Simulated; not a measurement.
The numbers below are computed, except where a source is named.
Q: Coulomb parameter of the 5d shell of the gold ion Au2+ in the model configuration [Xe] 4f14 5d7.5 6p1.5, as a second difference U = [E(n + 0.5) + E(n - 0.5) - 2 E(n)] / (0.5)^2 with all orbitals relaxed. "Bare": the charge of the atom changes with n. "Screened": the 6p shell takes up the change at fixed total charge, which measures U(5d,5d) + U(6p,6p) - 2 U(5d,6p). Code: a radial shooting solver on a logarithmic mesh with Libxc functionals. Model: scalar-relativistic Kohn-Sham, LDA (Slater exchange, Perdew-Wang correlation), spin-unpolarised, spherical densities, finite nucleus; Fermi nuclear charge, rms radius 5.4371 fm. Estimate both.

A: U(bare) = 12.965 eV, U(screened by 6p) = 2.559 eV, against the Slater integral F0(5d,5d) = 17.154 eV with frozen orbitals.

Cost: 5 timed runs behind this took 0.16 s of wall time each, on one thread (processor not recorded).
